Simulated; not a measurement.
Values are calculated unless marked as measured or tabulated.
Cn I, configuration [Rn] 5f14 6d10 7s2 (a chosen configuration; the ground configuration is not known).

Level of theory: scalar-relativistic Kohn-Sham, OLYP, spin-polarised, spherical densities, finite nucleus; Fermi nuclear charge, rms radius 6.07 fm (estimated from 0.836 A^(1/3) + 0.57 fm) (a radial shooting solver on a logarithmic mesh with Libxc functionals).

Energy parts (eV):
part                       energy
total                 -1276827.72
kinetic                1689352.47
electron-nucleus      -3402596.64
Hartree                 455374.83
exchange-correlation    -18958.37

Orbitals (lengths in bohr, moments of r in powers of bohr; r(max) is where P^2 peaks):
orbital,occ.,eigenvalue (eV),<1/r>,r(max)
1s,2,-192120.7,187.0,0.005271
2s,2,-39118.65,44.17,0.03430
2p,6,-29399.98,31.38,0.03185
3s,2,-10480.15,15.73,0.09935
3p,6,-7887.124,12.28,0.1079
3d,10,-6312.021,11.05,0.08948
4s,2,-2987.342,6.878,0.2203
4p,6,-2148.069,5.583,0.2467
4d,10,-1548.771,4.993,0.2495
4f,14,-992.0699,4.633,0.2101
5s,2,-770.0394,3.259,0.4388
5p,6,-490.5787,2.660,0.5031
5d,10,-272.4808,2.271,0.5533
5f,14,-73.0314,1.832,0.6119
6s,2,-135.9633,1.479,0.8706
6p,6,-61.2676,1.131,1.059
6d,10,-8.0235,0.7491,1.388
7s,2,-9.0386,0.5210,2.059

The highest occupied level is 6d at -8.023 eV. Summed over all electrons, <r^2> = 77.59 bohr^2, which gives a Langevin (diamagnetic) susceptibility term of -61.5 x 10^-6 cm^3/mol. The electron density at the nucleus is 4.058e+07 e/bohr^3 (large components only). The density falls to 0.001 e/bohr^3 at r = 4.28 bohr.

Run time: the run behind this took 0.3 s of wall time on one thread (processor not recorded).
